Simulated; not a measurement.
C2H4AlF (`F[CH]1[CH2][AlH]1`). The species carries charge 0 and has multiplicity 1.

Cartesian coordinates in Å:
```
F -0.4457 1.6955 1.0248
C -0.5071 0.7151 0.0516
C -0.1123 -0.7110 0.4840
Al 0.8388 -0.0930 -1.0589
H -1.5095 0.7242 -0.3862
H 0.6560 -0.6718 1.2698
H -0.8889 -1.4199 0.7612
H 1.9688 -0.2391 -2.1463
```

Question: List the harmonic frequencies (cm⁻¹, unscaled) at PBE0-D4/def2-TZVP. (An estimate is asked.)

Answer: the program gave: 224, 352, 382, 468, 529, 576, 645, 870, 912, 1000, 1091, 1156, 1343, 1416, 1963, 3029, 3066, 3153.

Question: Is this a minimum?

Answer: Yes, all 18 modes are real.

Question: Give the ideal-gas thermochemistry at 298.15 K and 1 bar (rigid rotor, harmonic oscillator; point group C1, symmetry number 1).

Answer: Zero-point energy 132.6 kJ/mol; H(298) − E = 148.3 kJ/mol; entropy 295.6 J/(mol·K), of which translation 162.5, rotation 104.3, vibration 28.7; G(298) − E = 60.2 kJ/mol.

Question: And at 400, 500, 600, 800 and 1000 K?

Answer: 
| T (K) | H − E (kJ/mol) | S (J/mol/K) | G − E (kJ/mol) |
| --- | --- | --- | --- |
| 400 | 157.5 | 322.0 | 28.7 |
| 500 | 168.0 | 345.5 | -4.7 |
| 600 | 179.7 | 366.7 | -40.3 |
| 800 | 205.6 | 403.9 | -117.5 |
| 1000 | 234.0 | 435.5 | -201.5 |

Question: Rotational constants (cm⁻¹)?

Answer: 0.4392, 0.1395, 0.1162.

Wall-clock times of runs on this molecule (8 atoms): PBE0-D4/def2-TZVP relaxation, 22 s; PBE0-D4/def2-TZVP vibrational analysis, 85 s. They ran on 2 threads of AMD EPYC 7B13. The hosts were shared, and the program was a development build.
